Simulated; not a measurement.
Results of a calculation; reference values are marked as such.
Be III, configuration 1s1.75 2s0.25 (fractional occupations, a model configuration).

Level of theory: scalar-relativistic Kohn-Sham, PBEsol, spin-unpolarised, spherical densities, finite nucleus; Fermi nuclear charge, rms radius 2.519 fm (a radial shooting solver on a logarithmic mesh with Libxc functionals).

Energy parts (hartree):
part                     energy
total                 -12.49602
kinetic                12.45385
electron-nucleus      -26.84322
Hartree                 3.81576
exchange-correlation   -1.92242

Orbitals (lengths in bohr, moments of r in powers of bohr; <r^-3> diverges for s and p1/2; r(90%) holds 90 % of the orbital's charge):
| orbital | occ. | eigenvalue (hartree) | <r^2> | <r^-3> | r(90%) | <1/r> |
|---|---|---|---|---|---|---|
| 1s | 1.75 | -5.15374 | 0.2280 | - | 0.737 | 3.731 |
| 2s | 0.25 | -0.87097 | 4.684 | - | 3.08 | 0.7245 |

The highest occupied level is 2s at -23.700 eV. The density falls to 0.001 e/bohr^3 at r = 2.53 bohr. Summed over all electrons, <r^2> = 1.570 bohr^2, which gives a Langevin (diamagnetic) susceptibility term of -1.24 x 10^-6 cm^3/mol.

The run behind this took 0.02 s (wall time) on one thread (processor not recorded).
